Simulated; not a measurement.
Cost and result for the atomization energy of `CO[Si](C)(O)Cl` (13 atoms, 12 bonds).

```xyz
13

C    -0.228   -1.377   -1.683
O    -0.643   -0.362   -0.795
Si    0.280    0.306    0.360
C    -0.753    1.530    1.263
O     0.889   -0.853    1.341
Cl    1.909    1.241   -0.516
H     0.553   -1.011   -2.357
H    -1.091   -1.680   -2.277
H     0.151   -2.248   -1.139
H    -1.577    1.019    1.765
H    -1.170    2.265    0.573
H    -0.160    2.054    2.015
H     1.840   -0.885    1.452
```

Charge 0, multiplicity 1. The geometry is a stationary point of PBE0-D4/def2-TZVP. It is one conformer, not always the lowest. Program: an electronic-structure code. All runs use 2 threads of an AMD EPYC 7R13 on a shared host and a share of an NVIDIA H100 80 GB. Times are those of one run each, without the atoms' runs, and a repeat can differ threefold. Electronic energies, without spin–orbit coupling; frozen cores. CCSD(T)/CBS adds CCSD(T) − MP2 in def2-TZVPP to the MP2 limit, and its time is that of the two runs behind it. T1 = 0.010. B3LYP takes the VWN-RPA correlation (the form of Gaussian; ORCA's B3LYP/G).

CCSD(T)/CBS is a level of theory with its own doubt, some kJ/mol a heavy atom from the limit and from the frozen cores, so smaller differences don't rank the functionals.

```csv
level,functions,wall time
PBE0-D4/def2-TZVPP,306,1.8 s
PBE-D4/def2-TZVPP (with forces),306,2 s
r2SCAN-D4/def2-TZVPP (with forces),306,2.3 s
B3LYP-D4/def2-TZVPP (with forces),306,2.8 s
ωB97X-V/def2-TZVPP,306,3.5 s
B2PLYP/def2-TZVPP,306,4.1 s
ωB97M-V/def2-TZVPP (with forces),306,4.6 s
MP2/def2-QZVPP,578,6 s
CCSD(T)/def2-TZVPP,306,7.5 s
CCSD(T)/CBS(def2),–,14 s
```

(1) What atomization energy does each give, and how far from CCSD(T)/CBS? (Estimate.)

Results:

(1) The program gave:
```tsv
level	atomization (kcal/mol)	difference from CCSD(T)/CBS	per bond
PBE0-D4/def2-TZVPP	1213.1	-6.6	-0.6
PBE-D4/def2-TZVPP (with forces)	1232.6	12.9	1.1
r2SCAN-D4/def2-TZVPP (with forces)	1220.0	0.3	0.0
B3LYP-D4/def2-TZVPP (with forces)	1211.7	-8.0	-0.7
ωB97X-V/def2-TZVPP	1219.0	-0.7	-0.1
B2PLYP/def2-TZVPP	1201.7	-18.0	-1.5
ωB97M-V/def2-TZVPP (with forces)	1221.3	1.6	0.1
MP2/def2-QZVPP	1231.1	11.4	1.0
CCSD(T)/def2-TZVPP	1186.4	-33.3	-2.8
CCSD(T)/CBS(def2)	1219.7	0.0	0.0
```

The D4 term adds +11.9 kcal/mol with B3LYP and +6.3 kcal/mol with PBE0; it sums over pairs of atoms, weighted by their polarisabilities, and B3LYP, whose exchange is more repulsive, gets the larger term. In def2-TZVPP, CCSD(T) changes the Hartree–Fock value by +290.5 kcal/mol (the triples alone add +16.9 kcal/mol) and MP2 changes it by +315.4 kcal/mol; breaking electron pairs costs correlation energy, which Hartree–Fock lacks. From PBE to PBE0 (25 % exact exchange), in def2-TZVPP and without D4, the atomization energy moves by −18.4 kcal/mol: exact exchange takes away binding that semilocal exchange gives to molecules.
